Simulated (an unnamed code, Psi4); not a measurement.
The unnamed code was given this input:
Unnamed-code input:
```yaml
crystal:
  periodic: [false, false, false]
  atoms:
    - {symbol: C, position_ang: [1.62216522, -0.45922490, -0.84338670]}
    - {symbol: Si, position_ang: [0.38337537, -1.73916323, -0.31350314]}
    - {symbol: C, position_ang: [-1.39476091, -1.20510418, -0.39493616]}
    - {symbol: Si, position_ang: [-1.70957620, 0.42269355, 0.65805185]}
    - {symbol: C, position_ang: [-0.40501302, 1.68179612, 0.07252196]}
    - {symbol: Si, position_ang: [1.43455159, 1.20002109, 0.19069345]}
    - {symbol: H, position_ang: [1.48411146, -0.19569501, -1.89219992]}
    - {symbol: H, position_ang: [2.65054294, -0.80756342, -0.74599574]}
    - {symbol: H, position_ang: [0.78599762, -2.98280475, 0.32664587]}
    - {symbol: H, position_ang: [-1.68606132, -0.97946169, -1.42097005]}
    - {symbol: H, position_ang: [-2.07939048, -1.97695212, -0.04291549]}
    - {symbol: H, position_ang: [-1.48520936, 0.03871938, 2.05370406]}
    - {symbol: H, position_ang: [-3.08123531, 0.84201252, 0.38307377]}
    - {symbol: H, position_ang: [-0.62797222, 1.96414769, -0.95780627]}
    - {symbol: H, position_ang: [-0.54359001, 2.59192526, 0.65401293]}
    - {symbol: H, position_ang: [1.80297095, 0.85166124, 1.56493299]}
    - {symbol: H, position_ang: [2.32857740, 2.17948881, -0.42106704]}
basis:
  gaussian:
    orbitals: STO-3G
hamiltonian:
  xc: {name: wB97X}
total_charge: 1
accuracy: high
```

Give the equivalent Psi4 input.

This is not unique; one that fits is 
```
memory 2 GB

molecule {
1 1
  C     1.62216522   -0.45922490   -0.84338670
  Si    0.38337537   -1.73916323   -0.31350314
  C    -1.39476091   -1.20510418   -0.39493616
  Si   -1.70957620    0.42269355    0.65805185
  C    -0.40501302    1.68179612    0.07252196
  Si    1.43455159    1.20002109    0.19069345
  H     1.48411146   -0.19569501   -1.89219992
  H     2.65054294   -0.80756342   -0.74599574
  H     0.78599762   -2.98280475    0.32664587
  H    -1.68606132   -0.97946169   -1.42097005
  H    -2.07939048   -1.97695212   -0.04291549
  H    -1.48520936    0.03871938    2.05370406
  H    -3.08123531    0.84201252    0.38307377
  H    -0.62797222    1.96414769   -0.95780627
  H    -0.54359001    2.59192526    0.65401293
  H     1.80297095    0.85166124    1.56493299
  H     2.32857740    2.17948881   -0.42106704
}

set basis sto-3g
set scf_type pk
set puream true
set d_convergence 1e-8
set dft_radial_points 99
set dft_spherical_points 590

energy('wb97x')
print_variables()
```

Both were run: the unnamed code gave -977.775664 Eh and Psi4 -977.775665 Eh, 0.001 mEh apart.
